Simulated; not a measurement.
`C=CB(C)Cl` + `[CH3][SnH]([NH2])[F]` → `CB(N)Cl` + `C=[CH][SnH]([CH3])[F]`  (redistribution)

Calculated with an electronic-structure code (gas phase, PBE0-D4/def2-TZVP geometries, no zero-point term in ΔE). CBS: MP2 limit from def2 TZ/QZ plus the TZ coupled-cluster correction, frozen cores. This one scheme is used for every species. Functionals use def2-TZVPP. def2 core potentials past Kr. For Sn outer-core shells are correlated without core-valence functions, which leaves a few kJ/mol of doubt a bond. One conformer a species, not always the lowest.

| species | LDA (SPW92) energy (Eh) |
| --- | --- |
| `C=CB(C)Cl` | -600.18582 |
| `[CH3][SnH]([NH2])[F]` | -408.90783 |
| `CB(N)Cl` | -578.47639 |
| `C=[CH][SnH]([CH3])[F]` | -430.65355 |

(1) Work out ΔE.

Largest T1 diagnostic among the species: 0.013.

Answers

(1) ΔE = (-578.47639) + (-430.65355) − (-600.18582) − (-408.90783) = -0.03629 Eh = -0.99 eV. CCSD(T)/CBS gives -0.94 eV.

At CCSD(T), def2-SVP lies −0.14 eV from the extrapolated value and def2-TZVPP −0.03 eV. Leaving LDA and LC-ωPBE aside and taking each functional with its dispersion term where it has one, the values, not all of them listed here, spread over 0.08 eV, from CAM-B3LYP-D4 to B97M-V. LDA lies −0.05 eV from PBE without D4.

Wall-clock times of runs on species here (9 to 12 atoms): LC-wPBE/def2-TZVPP single point (3 runs), 2 to 2.1 s each on 2 to 4 threads; CCSD(T)/def2-TZVPP single point (4 runs), 10 s to 2.2 min each on 2 to 4 threads, plus one NVIDIA H100 GPU for one of the runs. They ran on various AMD EPYC and Arm Neoverse processors. The hosts and some GPUs were shared with other jobs. The program was a development build.
